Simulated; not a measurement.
A nudged elastic band was laid between two geometries of C2H8BN + H2 (14 atoms, charge 0, multiplicity 1).

Method: RKS PBE-D4/6-31G*.

- movable images: 9
- climbing image: yes
- spring: 5.0 eV/Å²
- optimiser: quadratic models (default)
- start path: through a guess of the saddle point
- force threshold: 0.05 eV/Å
- iteration limit: 60
- end points: relaxed

Image 0:

```xyz
14
Properties=species:S:1:pos:R:3
B 0.002 0.254 -0.025
N 0.006 0.287 1.386
H -0.843 0.296 1.949
H 0.859 0.317 1.943
C 1.386 0.246 -0.807
H 1.484 -0.677 -1.411
H 1.437 1.080 -1.532
H 2.277 0.313 -0.157
C -1.387 0.217 -0.798
H -1.456 -0.684 -1.437
H -2.274 0.226 -0.140
H -1.476 1.077 -1.489
H 0.055 -3.128 1.890
H 0.045 -2.398 1.706
```

Image 10:

```xyz
14
Properties=species:S:1:pos:R:3
B 0.102 -0.648 -0.051
N -0.026 -0.269 1.577
H -0.224 0.734 1.705
H 0.845 -0.481 2.080
C 1.345 0.234 -0.600
H 1.517 0.013 -1.670
H 1.171 1.329 -0.540
H 2.309 0.030 -0.090
C -1.341 -0.285 -0.692
H -2.191 -0.839 -0.243
H -1.591 0.796 -0.634
H -1.349 -0.540 -1.767
H 0.334 -1.856 -0.019
H -0.788 -0.796 2.024
```

(1) Which bonds break or form, and what moves?

(2) Give the energies along the band, and the barrier.

(3) What is the geometry of the highest image?

## Answers

(1) Bonds broken: H13–H14. Bonds formed: B1–H13, N2–H14. C2H8BN + H2 becomes C2H10BN.

(2) The forces met the threshold. The highest image is number 5 of 0 to 10, 1.68 eV above the first end and 1.46 eV above the last; the last end lies 0.22 eV above the first. The profile has 2 maxima (images 5, 9) with wells between them (image 7): this band takes more than one step, which may be the mechanism or a detour left from its start path. Neighbouring images differ by up to 1.4 eV, so the band resolves the path poorly. A vibrational analysis at the climbing image gives one clearly imaginary mode, 1259i cm⁻¹: a first-order saddle point. The orbitals stay closed-shell, which can raise the energy where a bond breaks towards radicals; this wasn't checked here.

```json
{"image": "0", "path coordinate (Å)": "0.00", "energy (eV)": "0.00", "H13–H14 (Å)": "0.75", "B1–H13 (Å)": "3.89", "N2–H14 (Å)": "2.70"}
{"image": "1", "path coordinate (Å)": "0.74", "energy (eV)": "0.00", "H13–H14 (Å)": "0.75", "B1–H13 (Å)": "3.63", "N2–H14 (Å)": "2.78"}
{"image": "2", "path coordinate (Å)": "1.48", "energy (eV)": "0.02", "H13–H14 (Å)": "0.75", "B1–H13 (Å)": "3.29", "N2–H14 (Å)": "2.74"}
{"image": "3", "path coordinate (Å)": "2.22", "energy (eV)": "0.11", "H13–H14 (Å)": "0.75", "B1–H13 (Å)": "2.81", "N2–H14 (Å)": "2.49"}
{"image": "4", "path coordinate (Å)": "2.96", "energy (eV)": "0.57", "H13–H14 (Å)": "0.76", "B1–H13 (Å)": "2.12", "N2–H14 (Å)": "2.05"}
{"image": "5", "path coordinate (Å)": "3.70", "energy (eV)": "1.68", "H13–H14 (Å)": "1.01", "B1–H13 (Å)": "1.45", "N2–H14 (Å)": "1.39"}
{"image": "6", "path coordinate (Å)": "4.89", "energy (eV)": "0.32", "H13–H14 (Å)": "2.26", "B1–H13 (Å)": "1.23", "N2–H14 (Å)": "1.02"}
{"image": "7", "path coordinate (Å)": "6.07", "energy (eV)": "0.23", "H13–H14 (Å)": "2.51", "B1–H13 (Å)": "1.23", "N2–H14 (Å)": "1.03"}
{"image": "8", "path coordinate (Å)": "7.26", "energy (eV)": "0.29", "H13–H14 (Å)": "2.53", "B1–H13 (Å)": "1.23", "N2–H14 (Å)": "1.03"}
{"image": "9", "path coordinate (Å)": "8.44", "energy (eV)": "0.30", "H13–H14 (Å)": "2.57", "B1–H13 (Å)": "1.23", "N2–H14 (Å)": "1.03"}
{"image": "10", "path coordinate (Å)": "9.63", "energy (eV)": "0.22", "H13–H14 (Å)": "2.56", "B1–H13 (Å)": "1.23", "N2–H14 (Å)": "1.03"}
```

(3) 
```xyz
14
Properties=species:S:1:pos:R:3:forces:R:3
B 0.009 -0.356 0.108 0.00 0.00 0.00
N 0.020 0.157 1.615 0.00 0.00 0.00
H -0.828 0.593 1.976 0.00 0.00 0.00
H 0.870 0.601 1.961 0.00 0.00 0.00
C 1.393 -0.129 -0.655 0.00 0.00 0.00
H 1.458 -0.709 -1.592 0.00 0.00 0.00
H 1.483 0.940 -0.931 0.00 0.00 0.00
H 2.282 -0.382 -0.048 0.00 0.00 0.00
C -1.390 -0.142 -0.631 0.00 0.00 0.00
H -1.466 -0.723 -1.567 0.00 0.00 0.00
H -2.266 -0.403 -0.009 0.00 0.00 0.00
H -1.494 0.927 -0.905 0.00 0.00 0.00
H 0.019 -1.761 0.462 0.00 0.00 0.00
H 0.023 -1.190 1.294 0.00 0.00 0.00
```

The run took 22 min on 1 thread of Arm Neoverse V1, with other jobs on the host, peak memory 0.15 GiB.
